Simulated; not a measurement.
`C[O][Ge]([F])([F])[F]` → `[F][GeH]([F])[F]` + `C=O`  (β-hydride elimination)

Computed with an electronic-structure code on PBE0-D4/def2-TZVP structures; ΔE is electronic, products minus reactants. CCSD(T)/CBS adds triple-zeta CCSD(T) − MP2 to the extrapolated MP2 energy (def2 sets, frozen cores). This one scheme is used for every species. DFT in def2-TZVPP. B3LYP here is the variant with VWN-RPA as its local correlation; programs differ in this. For Ge outer-core shells are correlated without core-valence functions, which leaves a few kJ/mol of doubt a bond. Scalar relativity is left out up to krypton. Each species was taken in one conformer, which may not be the lowest.

`C[O][Ge]([F])([F])[F]`:

Cartesian coordinates in Å:
```
C -1.383 -0.028 0.358
O -0.163 -0.765 0.380
Ge 1.278 -0.088 -0.281
F 1.132 0.269 -1.942
F 2.542 -1.202 -0.084
F 1.723 1.372 0.480
H -2.135 -0.655 0.835
H -1.700 0.189 -0.665
H -1.295 0.907 0.919
```

`[F][GeH]([F])[F]`:

Cartesian coordinates in Å:
```
F 0.050 0.200 1.663
Ge 0.081 -0.013 -0.030
F -0.661 1.370 -0.703
F -0.955 -1.327 -0.369
H 1.484 -0.231 -0.561
```

`C=O`:

```xyz
4

C     0.000    0.005   -0.001
O    -0.125   -1.166    0.204
H    -0.295    0.468   -0.964
H     0.419    0.694    0.760
```

```json
{"level": "LDA (SPW92)", "ΔE (kJ/mol)": "167.1"}
{"level": "revPBE-D4", "ΔE (kJ/mol)": "123.7"}
{"level": "PBE0-D4", "ΔE (kJ/mol)": "145.0"}
{"level": "ωB97X-V", "ΔE (kJ/mol)": "142.5"}
{"level": "PBE", "ΔE (kJ/mol)": "123.2"}
{"level": "B3LYP", "ΔE (kJ/mol)": "117.1"}
{"level": "CCSD(T)/def2-SVP", "ΔE (kJ/mol)": "122.9"}
{"level": "SCS-MP2/def2-TZVPP", "ΔE (kJ/mol)": "136.1"}
```

(1) What does CCSD(T)/CBS give? (Estimate.)

Largest T1 diagnostic among the species: 0.015.

Answers

(1) The program gave: +140.5 kJ/mol. The listed levels differ from it by 26.6, -16.8, 4.5, 2.0, -17.3, -23.4, -17.6, -4.4 kJ/mol.

Leaving LDA and LC-ωPBE aside and taking each functional with its dispersion term where it has one, the values, not all of them listed here, spread over 39.4 kJ/mol, from BLYP-D4 to r2SCAN0-D4. LDA lies +44.0 kJ/mol from PBE without D4. From BLYP to BHLYP (50 % exact exchange), in def2-TZVPP and without D4, ΔE moves by +36.7 kJ/mol.

CCSD(T)/CBS has its own doubt, a few kJ/mol and more with outer-core shells, so smaller differences from it don't rank the levels.

Wall times of runs on species here (4 to 9 atoms): BLYP-D4/def2-TZVPP single point (3 runs), 0.35 to 12 s each on 2 threads; PBE-D4/def2-TZVPP single point (3 runs), 0.4 to 17 s each on 2 threads; CCSD(T)/def2-TZVPP single point (3 runs), 1 to 71 s each on 2 threads, plus one NVIDIA H100 GPU for 2 of the runs; r2SCAN0-D4/def2-TZVPP single point (3 runs), 0.7 to 14 s each on 2 threads; LC-wPBE/def2-TZVPP single point, 9.5 s on 2 threads; PBE0-D4/def2-TZVP vibrational analysis (2 runs), 4 to 39 s each on 2 threads. The processor was AMD EPYC 7R13 (where recorded). Some hosts and some GPUs were shared, and the program was a development build.
